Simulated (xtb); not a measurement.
xtb input (GFN2-xTB):

```bash
xtb mol.xyz --gfn 2 --sp --chrg 0 --uhf 0
```
mol.xyz:
```
8

F     -1.49152392     1.04101960    -0.92024807
C     -0.98825372    -0.01258050    -0.25927649
F     -1.48961342    -1.12234965    -0.82256007
F     -1.40504679     0.04416596     1.00556499
C      0.54367755    -0.01654743    -0.37708732
Cl     1.21719150    -1.45348295     0.41590117
Cl     1.21459454     1.48719484     0.28311342
H      0.80275161    -0.06385786    -1.42987677
```

Output:

```
           -------------------------------------------------
          |                Calculation Setup                |
           -------------------------------------------------

           -------------------------------------------------
          |                 G F N 2 - x T B                 |
           -------------------------------------------------

        Reference                      10.1021/acs.jctc.8b01176
      * Hamiltonian:
        H0-scaling (s, p, d)           1.850000    2.230000    2.230000
        zeta-weighting                 0.500000
      * Dispersion:
        s8                             2.700000
        a1                             0.520000
        a2                             5.000000
        s9                             5.000000
      * Repulsion:
        kExp                           1.500000    1.000000
        rExp                           1.000000
      * Coulomb:
        alpha                          2.000000
        third order                    shell-resolved
        anisotropic                    true
        a3                             3.000000
        a5                             4.000000
        cn-shift                       1.200000
        cn-exp                         4.000000
        max-rad                        5.000000

          ...................................................
          :                      SETUP                      :
          :.................................................:
          :  # basis functions                  41          :
          :  # atomic orbitals                  39          :
          :  # shells                           17          :
          :  # electrons                        44          :
          :  max. iterations                   250          :
          :  Hamiltonian                  GFN2-xTB          :
          :  restarted?                      false          :
          :  GBSA solvation                  false          :
          :  PC potential                    false          :
          :  electronic temp.          300.0000000     K    :
          :  accuracy                    1.0000000          :
          :  -> integral cutoff          0.2500000E+02      :
          :  -> integral neglect         0.1000000E-07      :
          :  -> SCF convergence          0.1000000E-05 Eh   :
          :  -> wf. convergence          0.1000000E-03 e    :
          :  Broyden damping             0.4000000          :
          :  net charge                          0          :
          :  unpaired electrons                  0          :
          ...................................................

 iter      E             dE          RMSdq      gap      omega  full diag
   1    -28.0836243 -0.280836E+02  0.547E+00    6.13       0.0  T
   2    -28.1467003 -0.630760E-01  0.323E+00    5.87       1.0  T
   3    -28.1496971 -0.299685E-02  0.160E+00    6.00       1.0  T
   4    -28.1505967 -0.899591E-03  0.199E-01    5.91       1.0  T
   5    -28.1507664 -0.169691E-03  0.744E-02    5.94       1.0  T
   6    -28.1507704 -0.398004E-05  0.300E-02    5.94       1.2  T
   7    -28.1507716 -0.115978E-05  0.152E-02    5.94       2.3  T
   8    -28.1507719 -0.338494E-06  0.990E-03    5.94       3.6  T
   9    -28.1507721 -0.173477E-06  0.138E-03    5.94      25.7  T
  10    -28.1507721 -0.352093E-08  0.606E-04    5.94      58.4  T
  11    -28.1507721 -0.451433E-09  0.402E-04    5.94      87.9  T

   *** convergence criteria satisfied after 11 iterations ***

         #    Occupation            Energy/Eh            Energy/eV
      -------------------------------------------------------------
         1        2.0000           -1.1017682             -29.9806
       ...           ...                  ...                  ...
        16        2.0000           -0.5659322             -15.3998
        17        2.0000           -0.5646450             -15.3648
        18        2.0000           -0.5468305             -14.8800
        19        2.0000           -0.4748918             -12.9225
        20        2.0000           -0.4741027             -12.9010
        21        2.0000           -0.4661811             -12.6854
        22        2.0000           -0.4616813             -12.5630 (HOMO)
        23                         -0.2433715              -6.6225 (LUMO)
        24                         -0.2035216              -5.5381
        25                         -0.0636667              -1.7325
        26                         -0.0415296              -1.1301
        27                         -0.0353018              -0.9606
       ...                                ...                  ...
        39                          0.1579144               4.2971
      -------------------------------------------------------------
                  HL-Gap            0.2183098 Eh            5.9405 eV
             Fermi-level           -0.3525264 Eh           -9.5927 eV

 SCC (total)                   0 d,  0 h,  0 min,  0.004 sec
 SCC setup                      ...        0 min,  0.000 sec (  1.465%)
 Dispersion                     ...        0 min,  0.000 sec (  0.573%)
 classical contributions        ...        0 min,  0.000 sec (  0.268%)
 integral evaluation            ...        0 min,  0.001 sec ( 15.887%)
 iterations                     ...        0 min,  0.002 sec ( 51.270%)
 molecular gradient             ...        0 min,  0.001 sec ( 27.099%)
 printout                       ...        0 min,  0.000 sec (  3.231%)

         :::::::::::::::::::::::::::::::::::::::::::::::::::::
         ::                     SUMMARY                     ::
         :::::::::::::::::::::::::::::::::::::::::::::::::::::
         :: total energy             -28.080290213255 Eh    ::
         :: gradient norm              0.014684543726 Eh/a0 ::
         :: HOMO-LUMO gap              5.940512011750 eV    ::
         ::.................................................::
         :: SCC energy               -28.150769544004 Eh    ::
         :: -> isotropic ES            0.048388604370 Eh    ::
         :: -> anisotropic ES          0.003524807691 Eh    ::
         :: -> anisotropic XC         -0.017516779230 Eh    ::
         :: -> dispersion             -0.006064403630 Eh    ::
         :: repulsion energy           0.070479330749 Eh    ::
         :: add. restraining           0.000000000000 Eh    ::
         :: total charge              -0.000000000000 e     ::
         :::::::::::::::::::::::::::::::::::::::::::::::::::::

           -------------------------------------------------
          |                Property Printout                |
           -------------------------------------------------

    * Orbital Energies and Occupations

         #    Occupation            Energy/Eh            Energy/eV
      -------------------------------------------------------------
         1        2.0000           -1.1017682             -29.9806
       ...           ...                  ...                  ...
        10        2.0000           -0.6388355             -17.3836
        11        2.0000           -0.5892143             -16.0333
        12        2.0000           -0.5827126             -15.8564
        13        2.0000           -0.5759556             -15.6725
        14        2.0000           -0.5695004             -15.4969
        15        2.0000           -0.5667061             -15.4209
        16        2.0000           -0.5659322             -15.3998
        17        2.0000           -0.5646450             -15.3648
        18        2.0000           -0.5468305             -14.8800
        19        2.0000           -0.4748918             -12.9225
        20        2.0000           -0.4741027             -12.9010
        21        2.0000           -0.4661811             -12.6854
        22        2.0000           -0.4616813             -12.5630 (HOMO)
        23                         -0.2433715              -6.6225 (LUMO)
        24                         -0.2035216              -5.5381
        25                         -0.0636667              -1.7325
        26                         -0.0415296              -1.1301
        27                         -0.0353018              -0.9606
        28                         -0.0321352              -0.8744
        29                         -0.0302397              -0.8229
        30                         -0.0298743              -0.8129
        31                         -0.0297869              -0.8105
        32                         -0.0295043              -0.8029
        33                          0.0123648               0.3365
       ...                                ...                  ...
        39                          0.1579144               4.2971
      -------------------------------------------------------------
                  HL-Gap            0.2183098 Eh            5.9405 eV
             Fermi-level           -0.3525264 Eh           -9.5927 eV

     #   Z          covCN         q      C6AA      α(0)
     1   9 F        0.790    -0.183    11.056     3.928
     2   6 C        3.386     0.489    16.493     6.310
     3   9 F        0.790    -0.183    11.056     3.928
     4   9 F        0.789    -0.169    10.924     3.904
     5   6 C        3.679     0.098    19.162     6.270
     6  17 Cl       1.028    -0.086   101.857    15.440
     7  17 Cl       1.028    -0.086   101.857    15.440
     8   1 H        0.925     0.119     1.617     1.989

 Mol. C6AA /au·bohr⁶  :       1569.056045
 Mol. C8AA /au·bohr⁸  :      48521.997974
 Mol. α(0) /au        :         57.208953

Wiberg/Mayer (AO) data.
largest (>0.10) Wiberg bond orders for each atom

 ---------------------------------------------------------------------------
     #   Z sym  total        # sym  WBO       # sym  WBO       # sym  WBO
 ---------------------------------------------------------------------------
     1   9 F    1.091 --     2 C    0.958
     2   6 C    3.865 --     4 F    0.975     1 F    0.958     3 F    0.958
                             5 C    0.941
     3   9 F    1.091 --     2 C    0.958
     4   9 F    1.107 --     2 C    0.975
     5   6 C    3.948 --     7 Cl   0.987     6 Cl   0.987     8 H    0.961
                             2 C    0.941
     6  17 Cl   1.077 --     5 C    0.987
     7  17 Cl   1.077 --     5 C    0.987
     8   1 H    0.986 --     5 C    0.961
 ---------------------------------------------------------------------------

Topologies differ in total number of bonds
Writing topology from bond orders to xtbtopo.mol

molecular dipole:
                 x           y           z       tot (Debye)
 q only:        0.450      -0.021      -0.467
   full:        0.569      -0.017      -0.393       1.759
molecular quadrupole (traceless):
                xx          xy          yy          xz          yz          zz
 q only:       -1.165      -0.082      -1.080      -1.822       0.149       2.245
  q+dip:       -0.539      -0.094      -2.021      -2.110       0.205       2.560
   full:       -1.250      -0.073      -0.843      -1.601       0.131       2.093

           -------------------------------------------------
          | TOTAL ENERGY              -28.080290213255 Eh   |
          | GRADIENT NORM               0.014684543726 Eh/α |
          | HOMO-LUMO GAP               5.940512011750 eV   |
           -------------------------------------------------

------------------------------------------------------------------------
------------------------------------------------------------------------
 total:
 SCF:
Note: The following floating-point exceptions are signalling: IEEE_UNDERFLOW_FLAG IEEE_DENORMAL
normal termination of xtb
```
